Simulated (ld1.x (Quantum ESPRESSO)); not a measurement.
## Sb (Z = 51): PAW pseudisation with PBEsol, scalar-relativistic reference atom.

The input file (ld1.x (Quantum ESPRESSO) 7.5):

```
&input
   title='Sb', zed=51., rel=1, dft='PBESOL', iswitch=3,
   config='[Kr] 4d10 5s2 5p2',
   nld=3, rlderiv=1.70, eminld=-14.0, emaxld=5.0, deld=0.04
 /
 &inputp
   pseudotype=3, lpaw=.true., tm=.true., lloc=-1, rcloc=1.35,
   nlcc=.true., new_core_ps=.true., rcore=1.35,
   which_augfun='BESSEL', rmatch_augfun=1.00,
   file_pseudopw='Sb.UPF', file_wfcaegen='ae.wfc', file_wfcncgen='nc.wfc', file_beta='beta', file_chi='chi', file_wfcusgen='us.wfc'
 /
6
4S  1  0   2.00   0.00  1.35  1.45  0.0
5S  2  0   2.00   0.00  1.35  1.45  0.0
4P  2  1   6.00   0.00  1.30  1.55  0.0
5P  3  1   2.00   0.00  1.30  1.55  0.0
4D  3  2  10.00   0.00  1.25  1.50  0.0
4D  3  2   0.00  -2.50  1.25  1.50  0.0
 &test
   configts(1)='4s2 4p6 4d10 5s2 5p2'
 /
```

Command:

```bash
ld1.x < Sb.in > Sb.out
```

Resulting log (shortened: banner, matrices, multipoles, cross overlaps and the repeated all-electron block are left out):

```
Program LD1 v.7.5
     --------------------------- All-electron run ----------------------------

     Sb
     scalar relativistic calculation

     atomic number is 51.00
     dft =PBESOL   lsd =0 sic =0 latt =0  beta=0.20 tr2=1.0E-14
     Exchange-correlation= PBESOL
                           (   1   4  10   8   0   0   0)
     mesh =1243 r(mesh) =  98.80758 a.u. xmin = -7.00 dx = 0.01250
     1 Ry =  13.60569312 eV, c = 137.03599908

     n l     nl                  e(Ry)          e(Ha)          e(eV)
     1 0     1S 1( 2.00)     -2226.9195     -1113.4598    -30298.7835
     2 0     2S 1( 2.00)      -339.4250      -169.7125     -4618.1124
     2 1     2P 1( 6.00)      -304.8320      -152.4160     -4147.4508
     3 0     3S 1( 2.00)       -67.0330       -33.5165      -912.0303
     3 1     3P 1( 6.00)       -55.7584       -27.8792      -758.6313
     4 0     4S 1( 2.00)       -11.5515        -5.7757      -157.1661
     4 1     4P 1( 6.00)        -8.0976        -4.0488      -110.1738
     3 2     3D 1(10.00)       -38.5424       -19.2712      -524.3954
     4 2     4D 1(10.00)        -3.0846        -1.5423       -41.9681
     5 0     5S 1( 2.00)        -1.5221        -0.7610       -20.7089
     5 1     5P 1( 2.00)        -0.8842        -0.4421       -12.0302

     final scf error:  7.6E-16 reached in  27 iterations

     Etot =  -12956.646314 Ry,   -6478.323157 Ha, -176284.153656 eV

     Ekin =   13550.536066 Ry,    6775.268033 Ha,  184364.435366 eV
     Encl =  -31311.885239 Ry,  -15655.942620 Ha, -426019.901668 eV
     Eh   =    5138.740985 Ry,    2569.370492 Ha,   69916.132875 eV
     Exc  =    -334.038126 Ry,    -167.019063 Ha,   -4544.820228 eV

     normalization and overlap integrals

     s(1S/1S) =  1.000000  <r> =   0.0284  <r2> =    0.0011  r(max) =   0.0184
     s(2S/2S) =  1.000000  <r> =   0.1227  <r2> =    0.0177  r(max) =   0.1034
     s(2P/2P) =  1.000000  <r> =   0.1071  <r2> =    0.0140  r(max) =   0.0826
     s(3S/3S) =  1.000000  <r> =   0.3308  <r2> =    0.1251  r(max) =   0.2991
     s(3P/3P) =  1.000000  <r> =   0.3289  <r2> =    0.1255  r(max) =   0.2918
     s(4S/4S) =  1.000000  <r> =   0.7908  <r2> =    0.7074  r(max) =   0.7266
     s(4P/4P) =  1.000000  <r> =   0.8523  <r2> =    0.8296  r(max) =   0.7639
     s(3D/3D) =  1.000000  <r> =   0.3055  <r2> =    0.1107  r(max) =   0.2449
     s(4D/4D) =  1.000000  <r> =   1.0291  <r2> =    1.2508  r(max) =   0.8442
     s(5S/5S) =  1.000000  <r> =   2.1552  <r2> =    5.2533  r(max) =   1.8789
     s(5P/5P) =  1.000000  <r> =   2.6600  <r2> =    8.0756  r(max) =   2.2382

     ------------------------ End of All-electron run ------------------------

     --------------------- Generating PAW atomic setup --------------------

      Generating local potential from pseudized AE potential:
      Matching radius rcloc =   1.3500

      Local pseudo, rcloc= 1.341 Estimated cut-off energy=    13.67 Ry

      Computing core charge for nlcc:

       r > 1.36 : true rho core
      Core charge pseudized with two Bessel functions
      Integrated core pseudo-charge :   0.02
      Wfc-us  4S rcutus= 1.445  Estimated cut-off energy=    27.40 Ry
      Wfc-us  5S rcutus= 1.445  Estimated cut-off energy=    56.00 Ry
      Wfc-us  4P rcutus= 1.558  Estimated cut-off energy=    36.31 Ry
      Wfc-us  5P rcutus= 1.558  Estimated cut-off energy=    68.19 Ry
      Wfc-us  4D rcutus= 1.482  Estimated cut-off energy=    54.21 Ry
      Wfc-us  4D rcutus= 1.482  Estimated cut-off energy=    58.87 Ry

     Required augmentation: BESSEL   radius:    1.000000
     Suggested rho cutoff for augmentation:  98.17 Ry

     Estimated PAW energy = -766.759211 Ryd

     ------------------- End of pseudopotential generation -------------------

     Computing logarithmic derivative in   1.68952
     Computing logarithmic derivative in   1.68952
     Computing the partial wave expansion
     R is outside the sphere for l=    0 j= 0.00
     R is outside the sphere for l=    0 j= 0.00
     R is outside the sphere for l=    1 j= 0.00
     R is outside the sphere for l=    1 j= 0.00
     R is outside the sphere for l=    2 j= 0.00
     R is outside the sphere for l=    2 j= 0.00

     ---------------------- Testing the pseudopotential ----------------------

     Sb
     scalar relativistic calculation

     atomic number is 51.00   valence charge is 23.00
     dft = SLA  PW   PSX  PSC   lsd =0 sic =0 latt =0  beta=0.20 tr2=1.0E-14
     mesh =1243 r(mesh) =  98.80758 xmin = -7.00 dx = 0.01250

     n l     nl             e AE (Ry)        e PS (Ry)    De AE-PS (Ry)
     1 0     4S   1( 2.00)      -11.55149      -11.55118       -0.00031
     2 1     4P   1( 6.00)       -8.09763       -8.09735       -0.00027
     3 2     4D   1(10.00)       -3.08460       -3.08439       -0.00020
     2 0     5S   1( 2.00)       -1.52208       -1.52204       -0.00004
     3 1     5P   1( 2.00)       -0.88420       -0.88417       -0.00003

     eps = 3.8E-15  iter = 21

     Etot =  -12956.646314 Ry,   -6478.323157 Ha, -176284.153656 eV
     Etotps =  -766.759230 Ry,    -383.379615 Ha,  -10432.290779 eV

     Ekin =     623.486491 Ry,     311.743246 Ha,    8482.965869 eV
     Encl =   -1441.426648 Ry,    -720.713324 Ha,  -19611.608634 eV
     Ehrt =     385.220292 Ry,     192.610146 Ha,    5241.189081 eV
     Ecxc =    -334.039365 Ry,    -167.019683 Ha,   -4544.837095 eV
     (Ecc =      -0.008614 Ry,      -0.004307 Ha,      -0.117205 eV)

     ---------------------- End of pseudopotential test ----------------------
```

The ghost test of this file was not conclusive. Its overlap operator is not positive definite in a basis up to 400 Ry (lowest eigenvalue p -0.65), so the file is unfit for use: the generalised eigenproblem breaks down once the basis is large enough, and its test numbers describe a broken file.

Generation and configuration tests took about 3.2 s on one core of a shared server CPU.

Transferability test of the new file with ld1.x, input:

```
&input
   title='Sb', zed=51., rel=1, dft='PBESOL', iswitch=2,
   config='[Kr] 4d10 5s2 5p2'
 /
 &test
   file_pseudo='Sb.UPF', nconf=8,
   configts(1)='4s2 4p6 4d10 5s2 5p2',
   configts(2)='4s2 4p6 4d10 5s2 5p3',
   configts(3)='4s2 4p6 4d10 5s2 5p1',
   configts(4)='4s2 4p6 4d10 5s2 5p0',
   configts(5)='4s2 4p6 4d10 5s2 5p2.5',
   configts(6)='4s2 4p5 4d10 5s2 5p3',
   configts(7)='4s2 4p6 4d9 5s2 5p4',
   configts(8)='4s1 4p6 4d10 5s2 5p3'
 /
```

```bash
ld1.x < Sb.test.in > Sb.test.out
```

Pseudopotential blocks of its output, shortened (energy terms left out; the distinct warnings before each block abridged to one line each):

```
     ---------------------- Testing the pseudopotential ----------------------

     n l     nl             e AE (Ry)        e PS (Ry)    De AE-PS (Ry)
     1 0     4S   1( 2.00)      -11.55149      -11.55118       -0.00031
     2 1     4P   1( 6.00)       -8.09763       -8.09735       -0.00027
     3 2     4D   1(10.00)       -3.08460       -3.08439       -0.00020
     2 0     5S   1( 2.00)       -1.52208       -1.52204       -0.00004
     3 1     5P   1( 2.00)       -0.88420       -0.88417       -0.00003

     eps = 1.9E-15  iter = 18

     Etot =  -12956.646314 Ry,   -6478.323157 Ha, -176284.153656 eV
     Etotps =  -766.759230 Ry,    -383.379615 Ha,  -10432.290789 eV

     ---------------------- End of pseudopotential test ----------------------

          ---------------------- Testing the pseudopotential ----------------------

     n l     nl             e AE (Ry)        e PS (Ry)    De AE-PS (Ry)
     1 0     4S   1( 2.00)      -10.92327      -10.91647       -0.00680  !
     2 1     4P   1( 6.00)       -7.46960       -7.46462       -0.00498
     3 2     4D   1(10.00)       -2.45853       -2.45548       -0.00305
     2 0     5S   1( 2.00)       -0.94636       -0.94673        0.00037
     3 1     5P   1( 3.00)       -0.35604       -0.35593       -0.00011

     eps = 7.1E-15  iter = 41

     Etot =  -12957.259598 Ry,   -6478.629799 Ha, -176292.497799 eV
     Etotps =  -767.372590 Ry,    -383.686295 Ha,  -10440.635968 eV
     dEtot_ae =      -0.613283 Ry
     dEtot_ps =      -0.613359 Ry,   Delta E=       0.000076 Ry

     ---------------------- End of pseudopotential test ----------------------

          ---------------------- Testing the pseudopotential ----------------------

     n l     nl             e AE (Ry)        e PS (Ry)    De AE-PS (Ry)
     1 0     4S   1( 2.00)      -12.28154      -12.29124        0.00969  !
     2 1     4P   1( 6.00)       -8.82709       -8.83403        0.00695  !
     3 2     4D   1(10.00)       -3.80979       -3.81459        0.00479
     2 0     5S   1( 2.00)       -2.16863       -2.16872        0.00009
     3 1     5P   1( 1.00)       -1.47929       -1.47981        0.00052

     eps = 6.7E-15  iter = 42

     Etot =  -12955.469481 Ry,   -6477.734741 Ha, -176268.142026 eV
     Etotps =  -765.581858 Ry,    -382.790929 Ha,  -10416.271820 eV
     dEtot_ae =       1.176833 Ry
     dEtot_ps =       1.177372 Ry,   Delta E=      -0.000539 Ry

     ---------------------- End of pseudopotential test ----------------------

          ---------------------- Testing the pseudopotential ----------------------

     n l     nl             e AE (Ry)        e PS (Ry)    De AE-PS (Ry)
     1 0     4S   1( 2.00)      -13.09297      -13.11576        0.02279  !
     2 1     4P   1( 6.00)       -9.63743       -9.65373        0.01630  !
     3 2     4D   1(10.00)       -4.61309       -4.62517        0.01208  !
     2 0     5S   1( 2.00)       -2.86490       -2.86623        0.00133
     3 1     5P   1( 0.00)       -2.12153       -2.12317        0.00164

     eps = 7.9E-15  iter = 30

     Etot =  -12953.672829 Ry,   -6476.836415 Ha, -176243.697332 eV
     Etotps =  -763.783650 Ry,    -381.891825 Ha,  -10391.805952 eV
     dEtot_ae =       2.973485 Ry
     dEtot_ps =       2.975581 Ry,   Delta E=      -0.002096 Ry

     ---------------------- End of pseudopotential test ----------------------

          ---------------------- Testing the pseudopotential ----------------------

     n l     nl             e AE (Ry)        e PS (Ry)    De AE-PS (Ry)
     1 0     4S   1( 2.00)      -11.22277      -11.21873       -0.00405
     2 1     4P   1( 6.00)       -7.76905       -7.76606       -0.00299
     3 2     4D   1(10.00)       -2.75725       -2.75536       -0.00190
     2 0     5S   1( 2.00)       -1.22354       -1.22367        0.00013
     3 1     5P   1( 2.50)       -0.61010       -0.60998       -0.00012

     eps = 9.5E-15  iter = 68

     Etot =  -12957.019049 Ry,   -6478.509524 Ha, -176289.224965 eV
     Etotps =  -767.132030 Ry,    -383.566015 Ha,  -10437.362985 eV
     dEtot_ae =      -0.372734 Ry
     dEtot_ps =      -0.372800 Ry,   Delta E=       0.000065 Ry

     ---------------------- End of pseudopotential test ----------------------

          Warning: n=1, l=0 expected 0 nodes, found 1
     ---------------------- Testing the pseudopotential ----------------------

     n l     nl             e AE (Ry)        e PS (Ry)    De AE-PS (Ry)
     1 0     4S   1( 2.00)      -12.19180      -12.23610        0.04430  !
     2 1     4P   1( 5.00)       -8.70721       -8.73079        0.02358  !
     3 2     4D   1(10.00)       -3.61400       -3.63521        0.02121  !
     2 0     5S   1( 2.00)       -1.69485       -1.68868       -0.00617  !
     3 1     5P   1( 3.00)       -0.99804       -1.00121        0.00316

     eps = 8.8E-15  iter = 35

     Etot =  -12949.189560 Ry,   -6474.594780 Ha, -176182.699346 eV
     Etotps =  -759.282955 Ry,    -379.641478 Ha,  -10330.570883 eV
     dEtot_ae =       7.456754 Ry
     dEtot_ps =       7.476275 Ry,   Delta E=      -0.019521 Ry

     ---------------------- End of pseudopotential test ----------------------

          ---------------------- Testing the pseudopotential ----------------------

     n l     nl             e AE (Ry)        e PS (Ry)    De AE-PS (Ry)
     1 0     4S   1( 2.00)      -11.44604      -11.49007        0.04403  !
     2 1     4P   1( 6.00)       -7.96998       -7.99608        0.02610  !
     3 2     4D   1( 9.00)       -2.89720       -2.91806        0.02086  !
     2 0     5S   1( 2.00)       -1.08381       -1.07748       -0.00634  !
     3 1     5P   1( 4.00)       -0.43450       -0.43593        0.00144

     eps = 8.1E-15  iter = 28

     Etot =  -12954.977751 Ry,   -6477.488876 Ha, -176261.451700 eV
     Etotps =  -765.081827 Ry,    -382.540914 Ha,  -10409.468558 eV
     dEtot_ae =       1.668563 Ry
     dEtot_ps =       1.677403 Ry,   Delta E=      -0.008840 Ry

     ---------------------- End of pseudopotential test ----------------------

          ---------------------- Testing the pseudopotential ----------------------

     n l     nl             e AE (Ry)        e PS (Ry)    De AE-PS (Ry)
     1 0     4S   1( 1.00)      -12.22743      -12.31715        0.08972  !
     2 1     4P   1( 6.00)       -8.73861       -8.78859        0.04998  !
     3 2     4D   1(10.00)       -3.63746       -3.68626        0.04881  !
     2 0     5S   1( 2.00)       -1.69625       -1.69016       -0.00609  !
     3 1     5P   1( 3.00)       -0.99861       -1.00395        0.00533  !

     eps = 5.8E-15  iter = 35

     Etot =  -12945.702672 Ry,   -6472.851336 Ha, -176135.257811 eV
     Etotps =  -755.766559 Ry,    -377.883280 Ha,  -10282.727879 eV
     dEtot_ae =      10.943643 Ry
     dEtot_ps =      10.992671 Ry,   Delta E=      -0.049028 Ry

     ---------------------- End of pseudopotential test ----------------------
```
